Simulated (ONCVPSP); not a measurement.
## zirconium: excitation energies, all-electron against ONCV

* Element: Zr
* Generator: ONCVPSP 4.0.1
* Type: optimised norm-conserving Vanderbilt (ONCV)
* Functional: PBE
* Relativity: fully relativistic
* Frozen core: [Kr]
* Valence charge: 4
* Reference configuration: 4d2 5s1.5 5p0.5
* Partial waves: 5s: rc 2.75 bohr, ncon 4, nbas 9, qcut 2.1 1/bohr, 2 projectors, debl 2.7 Ha; 5p: rc 3.50 bohr, ncon 4, nbas 7, qcut 2.5 1/bohr, 2 projectors, debl 3.8 Ha; 4d: rc 2.20 bohr, ncon 3, nbas 8, qcut 6.1 1/bohr, 3 projectors, debl 2.9 Ha
* Local potential: polynomial inside 2.00 bohr (lpopt 1, dvloc0 2 Ha)
* Core correction: Teter function fitted to the true core (icmod 2), fcfact 0.45

Open shells are filled in proportion to 2j + 1.

Energies are relative to the spin-unpolarised reference configuration 4d2 5s1.5 5p0.5; without spin polarisation the order of configurations can differ from experiment.

| valence configuration | charge | ΔE all-electron (eV) | error AE − PS (meV) |
| --- | --- | --- | --- |
| 4d2 5s2 5p0 | 0 | -1.502 | -0.3 |
| 4d2 5s1 5p0 | +1 | 5.636 | +0.3 |
| 4d2 5s0 5p0 | +2 | 18.576 | -0.8 |
| 4d1 5s2 5p0 | +1 | 6.161 | -78 |

Levels in the configuration 4d1 5s2 5p0:

| level | all-electron (eV) | pseudo (eV) |
| --- | --- | --- |
| 4d j=5/2 | -12.024 | -12.219 |
| 4d j=3/2 | -12.183 | -12.380 |
| 5s j=1/2 | -11.045 | -11.037 |

Note: no bound ghost flagged; GHOST(+) flagged for s at 62.6 eV, p3/2 at 108.9 eV, p1/2 at 109.9 eV.

The ONCVPSP run behind this took 7.6 s of wall time on one thread (processor not recorded).
